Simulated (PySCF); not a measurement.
FGeH4NO2. Atoms are numbered in the order given.

```xyz
9

N     -1.7463     0.4510     0.0000
Ge    -0.0265    -0.0145     0.0000
O      0.3407    -0.8636    -1.4927
O      0.3407    -0.8636     1.4927
F      1.0793     1.3293     0.0000
H     -2.2711     0.2401    -0.8413
H     -2.2711     0.2401     0.8413
H      1.2243    -0.6593    -1.8194
H      1.2243    -0.6593     1.8194
```
Charge 0, spin multiplicity 1.

Coordinates come from a PBE0-D3(BJ)/def2-SVP optimisation. Other conformers were not sampled.

These are PBE/def2-TZVP run with PySCF values and carry that method's errors.

ESP charges are fitted to the potential on shells at 1.4 to 2.0 van der Waals radii. Atomic charges (e):

```json
[
 {"atom": "N1", "meta-Löwdin": "-0.69", "IAO": "-0.81", "ESP fit": "-0.95", "Mulliken": "-0.58", "Löwdin": "-0.30"},
 {"atom": "Ge2", "meta-Löwdin": "1.42", "IAO": "1.52", "ESP fit": "1.08", "Mulliken": "0.80", "Löwdin": "0.14"},
 {"atom": "O3", "meta-Löwdin": "-0.71", "IAO": "-0.75", "ESP fit": "-0.66", "Mulliken": "-0.50", "Löwdin": "-0.19"},
 {"atom": "O4", "meta-Löwdin": "-0.71", "IAO": "-0.75", "ESP fit": "-0.66", "Mulliken": "-0.50", "Löwdin": "-0.19"},
 {"atom": "F5", "meta-Löwdin": "-0.50", "IAO": "-0.52", "ESP fit": "-0.37", "Mulliken": "-0.34", "Löwdin": "-0.13"},
 {"atom": "H6", "meta-Löwdin": "0.25", "IAO": "0.29", "ESP fit": "0.39", "Mulliken": "0.25", "Löwdin": "0.16"},
 {"atom": "H7", "meta-Löwdin": "0.25", "IAO": "0.29", "ESP fit": "0.39", "Mulliken": "0.25", "Löwdin": "0.16"},
 {"atom": "H8", "meta-Löwdin": "0.35", "IAO": "0.37", "ESP fit": "0.39", "Mulliken": "0.31", "Löwdin": "0.17"},
 {"atom": "H9", "meta-Löwdin": "0.35", "IAO": "0.37", "ESP fit": "0.39", "Mulliken": "0.31", "Löwdin": "0.17"}
]
```
